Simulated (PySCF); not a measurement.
PySCF input file for BrClFH₂NSi, SMILES N[Si](F)(Cl)Br, PBE/def2-TZVP. Coordinates come from a ωB97X-D3(BJ)/def2-SVP optimisation. This is a generated structure with no PubChem entry under its InChIKey; it may be hypothetical. The values are those of a single conformer.

```python
import numpy as np
from pyscf import gto, scf, dft, lo
from pyscf.data import radii
from pyscf.prop.polarizability import rks as pol

mol = gto.M(
    atom='''
    N     2.04181270   -0.17435699    0.44006519
    Si    0.39468946    0.18788899    0.52243969
    F    -0.28488066   -0.09573585    1.96167009
    Cl    0.11904521    2.17743496    0.16980974
    Br   -0.69777489   -1.05512909   -0.91226354
    H     2.38591361   -1.10586693    0.23991148
    H     2.75802368    0.47066621    0.75290438
    ''',
    basis='def2-TZVP',
    charge=0,
    spin=0,
    max_memory=1600,
    verbose=4,
)
mf = dft.RKS(mol, xc='pbe').density_fit(auxbasis='def2-universal-jkfit')
mf.grids.level = 3
mf.conv_tol = 1e-10
mf.max_cycle = 100
mf.kernel()
mf.analyze()

dm = mf.make_rdm1()
dma, dmb = (dm[0], dm[1]) if dm.ndim == 3 else (dm / 2, dm / 2)
S, Zs, sl = mol.intor('int1e_ovlp'), mol.atom_charges(), mol.aoslice_by_atom()[:, 2:]
def atom_sum(d, blocks=sl):
    return np.array([d[p0:p1].sum() for p0, p1 in blocks])
pop = {'Mulliken': (atom_sum(np.diag(dma @ S)), atom_sum(np.diag(dmb @ S)))}
for name, c in (('lowdin', lo.orth_ao(mol, 'lowdin', pre_orth_ao=None)), ('meta_lowdin', lo.orth_ao(mol, 'meta_lowdin'))):
    c = S @ c
    pop[name] = (atom_sum(np.diag(c.T @ dma @ c)), atom_sum(np.diag(c.T @ dmb @ c)))
orbo = mf.mo_coeff[:, mf.mo_occ > 0]
c = S @ lo.vec_lowdin(lo.iao.iao(mol, orbo), S)
ref = lo.iao.reference_mol(mol).aoslice_by_atom()[:, 2:]
pop['IAO'] = (atom_sum(np.diag(c.T @ dma @ c), ref), atom_sum(np.diag(c.T @ dmb @ c), ref))
for name, (a, b) in pop.items():
    print(name, 'charges', (Zs - a - b).round(4), 'spin', (a - b).round(4))
PS, RS = (dma + dmb) @ S, (dma - dmb) @ S
mayer = np.array([[(PS[a:b, c:d] * PS[c:d, a:b].T + RS[a:b, c:d] * RS[c:d, a:b].T).sum() for c, d in sl] for a, b in sl])
c = S @ lo.orth_ao(mol, 'lowdin', pre_orth_ao=None)
wa, wb = c.T @ dma @ c, c.T @ dmb @ c
wiberg = np.array([[2 * (wa[a:b, e:f]**2 + wb[a:b, e:f]**2).sum() for e, f in sl] for a, b in sl])
for i in range(mol.natm):
    for j in range(i):
        if max(mayer[i, j], wiberg[i, j]) > 0.1:
            print(f'bond order {mol.atom_symbol(j)}{j + 1}-{mol.atom_symbol(i)}{i + 1}: Mayer {mayer[i, j]:.3f}, Wiberg (Lowdin) {wiberg[i, j]:.3f}')
# multipoles about the centre of nuclear charge
Zn = np.array([gto.charge(mol.atom_pure_symbol(i)) for i in range(mol.natm)])
O = Zn @ mol.atom_coords() / Zn.sum()
R = mol.atom_coords() - O
with mol.with_common_orig(O):
    r, rr = mol.intor('int1e_r'), mol.intor('int1e_rr').reshape(3, 3, mol.nao, mol.nao)
dip = (Zs @ R - np.einsum('xij,ij->x', r, dma + dmb)) * 2.541746473
q2 = np.einsum('a,ax,ay->xy', Zs, R, R) - np.einsum('xyij,ij->xy', rr, dma + dmb)
quad = (1.5 * q2 - 0.5 * np.trace(q2) * np.eye(3)) * 1.3450342
print('dipole / D', dip.round(4), 'traceless quadrupole (Buckingham) / D A', quad.round(4))
# charges fitted to the electrostatic potential on shells of 1.4 to 2.0 van der Waals radii
rv = radii.VDW[Zn]
leb = dft.LebedevGrid.MakeAngularGrid(50)[:, :3]
pts = np.vstack([p for s in (1.4, 1.6, 1.8, 2.0) for i in range(mol.natm) for p in [mol.atom_coord(i) + s * rv[i] * leb]
                 for p in [p[(np.linalg.norm(p[:, None] - mol.atom_coords(), axis=2) >= s * rv - 1e-6).all(1)]]])
A = 1 / np.linalg.norm(pts[:, None] - mol.atom_coords(), axis=2)
V = A @ Zs - np.hstack([np.einsum('gij,ij->g', mol.intor('int1e_grids', grids=p), dma + dmb) for p in np.array_split(pts, 40)])
n = mol.natm
esp = np.linalg.solve(np.block([[A.T @ A, np.ones((n, 1))], [np.ones((1, n)), np.zeros((1, 1))]]), np.r_[A.T @ V, mol.charge])[:n]
print('ESP charges', esp.round(4))
p = pol.Polarizability(mf)
p.max_cycle_cphf = 60
try:
    alpha = p.polarizability()
except RuntimeError as err:
    print('polarisability failed:', err)
```

Log of the run:

```
[...]
MO #108 energy= 1.45857895207622   occ= 0
MO #109 energy= 1.49036513116167   occ= 0
MO #110 energy= 1.50689138612514   occ= 0
MO #111 energy= 1.53192143367672   occ= 0
MO #112 energy= 1.53907313748341   occ= 0
MO #113 energy= 1.54832853300277   occ= 0
MO #114 energy= 1.57308250931811   occ= 0
MO #115 energy= 1.57601061293744   occ= 0
MO #116 energy= 1.59388469890179   occ= 0
MO #117 energy= 1.61002980230772   occ= 0
MO #118 energy= 1.67294180648931   occ= 0
MO #119 energy= 1.69397600287818   occ= 0
MO #120 energy= 1.73679347147675   occ= 0
MO #121 energy= 1.75030907107713   occ= 0
MO #122 energy= 1.78971632746656   occ= 0
MO #123 energy= 1.80330201812029   occ= 0
MO #124 energy= 1.81787774638613   occ= 0
MO #125 energy= 1.82450015430951   occ= 0
MO #126 energy= 1.83218562330693   occ= 0
MO #127 energy= 1.87437163842437   occ= 0
MO #128 energy= 1.96797393630384   occ= 0
MO #129 energy= 1.98379922355208   occ= 0
MO #130 energy= 1.99773480939539   occ= 0
MO #131 energy= 2.04174129062269   occ= 0
MO #132 energy= 2.0463591712445    occ= 0
MO #133 energy= 2.08407443340312   occ= 0
MO #134 energy= 2.10554048822008   occ= 0
MO #135 energy= 2.12357186699938   occ= 0
MO #136 energy= 2.15407486373605   occ= 0
MO #137 energy= 2.16076103408658   occ= 0
MO #138 energy= 2.24314833394754   occ= 0
MO #139 energy= 2.25913486910492   occ= 0
MO #140 energy= 2.32441150574918   occ= 0
MO #141 energy= 2.36811171119035   occ= 0
MO #142 energy= 2.4083890934626    occ= 0
MO #143 energy= 2.41484135839514   occ= 0
MO #144 energy= 2.41858781929435   occ= 0
MO #145 energy= 2.49660758313766   occ= 0
MO #146 energy= 2.511223628063     occ= 0
MO #147 energy= 2.54302076992259   occ= 0
MO #148 energy= 2.58051385152078   occ= 0
MO #149 energy= 2.70110610944246   occ= 0
MO #150 energy= 2.84909070274291   occ= 0
MO #151 energy= 3.08270989335409   occ= 0
MO #152 energy= 3.19237415584399   occ= 0
MO #153 energy= 3.22320559612207   occ= 0
MO #154 energy= 3.24289400983954   occ= 0
MO #155 energy= 3.57874451881235   occ= 0
MO #156 energy= 3.85220612189821   occ= 0
MO #157 energy= 3.89494158581016   occ= 0
MO #158 energy= 3.89568993985524   occ= 0
MO #159 energy= 3.94869227581622   occ= 0
MO #160 energy= 3.96865988946166   occ= 0
MO #161 energy= 3.99911720653032   occ= 0
MO #162 energy= 4.06842207247606   occ= 0
MO #163 energy= 4.10201384904793   occ= 0
MO #164 energy= 4.17342573043875   occ= 0
MO #165 energy= 4.18363449441134   occ= 0
MO #166 energy= 4.33166136964617   occ= 0
MO #167 energy= 4.52294556883495   occ= 0
MO #168 energy= 4.66061312803851   occ= 0
MO #169 energy= 4.72717673942787   occ= 0
MO #170 energy= 4.91092007558039   occ= 0
MO #171 energy= 4.91603593002332   occ= 0
MO #172 energy= 5.12593304601668   occ= 0
MO #173 energy= 5.55338003494594   occ= 0
MO #174 energy= 6.1031600131062    occ= 0
MO #175 energy= 6.12028117339447   occ= 0
MO #176 energy= 6.36854967884441   occ= 0
MO #177 energy= 6.72569303928474   occ= 0
MO #178 energy= 6.72573177039976   occ= 0
MO #179 energy= 6.74640291811338   occ= 0
MO #180 energy= 6.75009798578964   occ= 0
MO #181 energy= 6.79359796795495   occ= 0
MO #182 energy= 6.80153079245189   occ= 0
MO #183 energy= 7.06965631130038   occ= 0
MO #184 energy= 7.30246507338439   occ= 0
MO #185 energy= 8.16986170726075   occ= 0
MO #186 energy= 8.17619854014568   occ= 0
MO #187 energy= 8.41606655570271   occ= 0
MO #188 energy= 8.43148176852837   occ= 0
MO #189 energy= 8.58885004419344   occ= 0
MO #190 energy= 10.5501201556401   occ= 0
MO #191 energy= 10.5627347930217   occ= 0
MO #192 energy= 10.7036704730939   occ= 0
MO #193 energy= 11.4320324013807   occ= 0
MO #194 energy= 24.7191863679471   occ= 0
MO #195 energy= 31.3666933482077   occ= 0
MO #196 energy= 56.437581562518    occ= 0
 ** Mulliken pop on meta-lowdin orthogonal AOs  **
 ** Mulliken pop  **
pop of  0 N 1s            1.99989
pop of  0 N 2s            1.31240
pop of  0 N 3s            0.00226
pop of  0 N 4s            0.00223
pop of  0 N 5s            0.00016
pop of  0 N 2px           1.33680
pop of  0 N 2py           1.29890
pop of  0 N 2pz           1.72937
pop of  0 N 3px           0.00192
pop of  0 N 3py           0.00364
pop of  0 N 3pz           0.02035
pop of  0 N 4px           0.00151
pop of  0 N 4py           0.00081
pop of  0 N 4pz           0.00067
pop of  0 N 3dxy          0.00086
pop of  0 N 3dyz          0.00086
pop of  0 N 3dz^2         0.00262
pop of  0 N 3dxz          0.00078
pop of  0 N 3dx2-y2       0.00167
pop of  0 N 4dxy          0.00033
pop of  0 N 4dyz          0.00011
pop of  0 N 4dz^2         0.00033
pop of  0 N 4dxz          0.00024
pop of  0 N 4dx2-y2       0.00026
pop of  0 N 4f-3          0.00038
pop of  0 N 4f-2          0.00022
pop of  0 N 4f-1          0.00037
pop of  0 N 4f+0          0.00051
pop of  0 N 4f+1          0.00042
pop of  0 N 4f+2          0.00014
pop of  0 N 4f+3          0.00054
pop of  1 Si 1s           1.99998
pop of  1 Si 2s           1.99960
pop of  1 Si 3s           0.85880
pop of  1 Si 4s           0.01127
pop of  1 Si 5s           0.00051
pop of  1 Si 2px          1.99982
pop of  1 Si 2py          1.99980
pop of  1 Si 2pz          1.99981
pop of  1 Si 3px          0.61574
pop of  1 Si 3py          0.60191
pop of  1 Si 3pz          0.58827
pop of  1 Si 4px          0.01128
pop of  1 Si 4py          0.01642
pop of  1 Si 4pz          0.01473
pop of  1 Si 5px          0.00207
pop of  1 Si 5py          0.00075
pop of  1 Si 5pz          0.00181
pop of  1 Si 6px          0.00027
pop of  1 Si 6py          0.00006
pop of  1 Si 6pz          0.00016
pop of  1 Si 3dxy         0.01234
pop of  1 Si 3dyz         0.01795
pop of  1 Si 3dz^2        0.01492
pop of  1 Si 3dxz         0.02240
pop of  1 Si 3dx2-y2      0.01263
pop of  1 Si 4dxy         0.00272
pop of  1 Si 4dyz         0.00309
pop of  1 Si 4dz^2        0.00405
pop of  1 Si 4dxz         0.00370
pop of  1 Si 4dx2-y2      0.00438
pop of  1 Si 4f-3         0.00120
pop of  1 Si 4f-2         0.00038
pop of  1 Si 4f-1         0.00130
pop of  1 Si 4f+0         0.00172
pop of  1 Si 4f+1         0.00119
pop of  1 Si 4f+2         0.00159
pop of  1 Si 4f+3         0.00130
pop of  2 F 1s            1.99995
pop of  2 F 2s            1.85488
pop of  2 F 3s            0.00426
pop of  2 F 4s            0.00051
pop of  2 F 5s            0.00010
pop of  2 F 2px           1.89259
pop of  2 F 2py           1.90818
pop of  2 F 2pz           1.79782
pop of  2 F 3px           0.00206
pop of  2 F 3py           0.00229
pop of  2 F 3pz           0.00085
pop of  2 F 4px           0.00047
pop of  2 F 4py           0.00018
pop of  2 F 4pz           0.00118
pop of  2 F 3dxy          0.00048
pop of  2 F 3dyz          0.00178
pop of  2 F 3dz^2         0.00323
pop of  2 F 3dxz          0.00275
pop of  2 F 3dx2-y2       0.00047
pop of  2 F 4dxy          0.00009
pop of  2 F 4dyz          0.00031
pop of  2 F 4dz^2         0.00061
pop of  2 F 4dxz          0.00051
pop of  2 F 4dx2-y2       0.00009
pop of  2 F 4f-3          0.00000
pop of  2 F 4f-2          0.00003
pop of  2 F 4f-1          0.00005
pop of  2 F 4f+0          0.00008
pop of  2 F 4f+1          0.00011
pop of  2 F 4f+2          0.00004
pop of  2 F 4f+3          0.00000
pop of  3 Cl 1s           1.99999
pop of  3 Cl 2s           1.99963
pop of  3 Cl 3s           1.85820
pop of  3 Cl 4s           0.00193
pop of  3 Cl 5s           0.00022
pop of  3 Cl 2px          1.99989
pop of  3 Cl 2py          1.99987
pop of  3 Cl 2pz          1.99989
pop of  3 Cl 3px          1.90896
pop of  3 Cl 3py          1.55713
pop of  3 Cl 3pz          1.90248
pop of  3 Cl 4px          0.00140
pop of  3 Cl 4py          0.00255
pop of  3 Cl 4pz          0.00148
pop of  3 Cl 5px          0.00018
pop of  3 Cl 5py          0.00070
pop of  3 Cl 5pz          0.00018
pop of  3 Cl 6px          0.00010
pop of  3 Cl 6py          0.00014
pop of  3 Cl 6pz          0.00012
pop of  3 Cl 3dxy         0.00450
pop of  3 Cl 3dyz         0.00504
pop of  3 Cl 3dz^2        0.00335
pop of  3 Cl 3dxz         0.00055
pop of  3 Cl 3dx2-y2      0.00920
pop of  3 Cl 4dxy         0.00047
pop of  3 Cl 4dyz         0.00049
pop of  3 Cl 4dz^2        0.00024
pop of  3 Cl 4dxz         0.00009
pop of  3 Cl 4dx2-y2      0.00051
pop of  3 Cl 4f-3         0.00065
pop of  3 Cl 4f-2         0.00008
pop of  3 Cl 4f-1         0.00042
pop of  3 Cl 4f+0         0.00020
pop of  3 Cl 4f+1         0.00003
pop of  3 Cl 4f+2         0.00032
pop of  3 Cl 4f+3         0.00041
pop of  4 Br 1s           1.99997
pop of  4 Br 2s           1.99923
pop of  4 Br 3s           1.99850
pop of  4 Br 4s           1.90637
pop of  4 Br 5s           0.00205
pop of  4 Br 6s           0.00188
pop of  4 Br 2px          1.99998
pop of  4 Br 2py          1.99998
pop of  4 Br 2pz          1.99998
pop of  4 Br 3px          1.99972
pop of  4 Br 3py          1.99971
pop of  4 Br 3pz          1.99970
pop of  4 Br 4px          1.80842
pop of  4 Br 4py          1.76081
pop of  4 Br 4pz          1.72047
pop of  4 Br 5px          0.00153
pop of  4 Br 5py          0.00215
pop of  4 Br 5pz          0.00199
pop of  4 Br 6px          0.00043
pop of  4 Br 6py          0.00044
pop of  4 Br 6pz          0.00053
pop of  4 Br 3dxy         1.99987
pop of  4 Br 3dyz         1.99986
pop of  4 Br 3dz^2        1.99987
pop of  4 Br 3dxz         1.99987
pop of  4 Br 3dx2-y2      1.99987
pop of  4 Br 4dxy         0.00368
pop of  4 Br 4dyz         0.00537
pop of  4 Br 4dz^2        0.00304
pop of  4 Br 4dxz         0.00500
pop of  4 Br 4dx2-y2      0.00265
pop of  4 Br 5dxy         0.00029
pop of  4 Br 5dyz         0.00032
pop of  4 Br 5dz^2        0.00050
pop of  4 Br 5dxz         0.00036
pop of  4 Br 5dx2-y2      0.00058
pop of  4 Br 6dxy         0.00004
pop of  4 Br 6dyz         0.00006
pop of  4 Br 6dz^2        0.00003
pop of  4 Br 6dxz         0.00004
pop of  4 Br 6dx2-y2      0.00002
pop of  4 Br 4f-3         0.00020
pop of  4 Br 4f-2         0.00083
pop of  4 Br 4f-1         0.00045
pop of  4 Br 4f+0         0.00035
pop of  4 Br 4f+1         0.00041
pop of  4 Br 4f+2         0.00036
pop of  4 Br 4f+3         0.00026
pop of  5 H 1s            0.72904
pop of  5 H 2s            0.00551
pop of  5 H 3s            0.00435
pop of  5 H 2px           0.00016
pop of  5 H 2py           0.00057
pop of  5 H 2pz           0.00134
pop of  6 H 1s            0.73001
pop of  6 H 2s            0.00554
pop of  6 H 3s            0.00434
pop of  6 H 2px           0.00034
pop of  6 H 2py           0.00036
pop of  6 H 2pz           0.00136
 [note: PySCF takes these on meta-Lowdin orbitals]
 ** Mulliken atomic charges  **
charge of    0N =     -0.72155
charge of    1Si =      1.17008
charge of    2F =     -0.47597
charge of    3Cl =     -0.26160
charge of    4Br =     -0.22804
charge of    5H =      0.25904
charge of    6H =      0.25805
Dipole moment(X, Y, Z, Debye):  2.50594, -0.56070, -0.26944
Mulliken charges [-0.5468  0.6707 -0.2518 -0.1898 -0.1691  0.244   0.2429] spin [0. 0. 0. 0. 0. 0. 0.]
lowdin charges [-0.2174 -0.683   0.0318  0.2837  0.2476  0.1689  0.1685] spin [0. 0. 0. 0. 0. 0. 0.]
meta_lowdin charges [-0.7216  1.1701 -0.476  -0.2616 -0.228   0.259   0.258 ] spin [0. 0. 0. 0. 0. 0. 0.]
IAO charges [-0.8533  1.294  -0.5105 -0.2866 -0.2286  0.293   0.2919] spin [0. 0. 0. 0. 0. 0. 0.]
bond order N1-Si2: Mayer 1.261, Wiberg (Lowdin) 1.613
bond order Si2-F3: Mayer 1.176, Wiberg (Lowdin) 1.725
bond order Si2-Cl4: Mayer 1.210, Wiberg (Lowdin) 1.856
bond order Si2-Br5: Mayer 1.190, Wiberg (Lowdin) 1.806
bond order N1-H6: Mayer 0.906, Wiberg (Lowdin) 0.940
bond order Si2-H6: Mayer 0.028, Wiberg (Lowdin) 0.103
bond order N1-H7: Mayer 0.905, Wiberg (Lowdin) 0.940
bond order Si2-H7: Mayer 0.028, Wiberg (Lowdin) 0.102
dipole / D [ 2.5059 -0.5607 -0.2694] traceless quadrupole (Buckingham) / D A [[ 8.0937 -1.2749  4.3297]
 [-1.2749 -0.8988  1.4036]
 [ 4.3297  1.4036 -7.195 ]]
ESP charges [-0.8873  0.3322 -0.154  -0.0658 -0.053   0.4083  0.4196]
Isotropic polarizability 61.2197896008
Polarizability anisotropy 11.7933294364
 [note: PySCF takes this from the diagonal elements only, so it depends on the orientation; the off-diagonal elements (xy 2.69, xz 6.12, yz 5.64 bohr^3) make the full anisotropy larger]
```

The run converged.
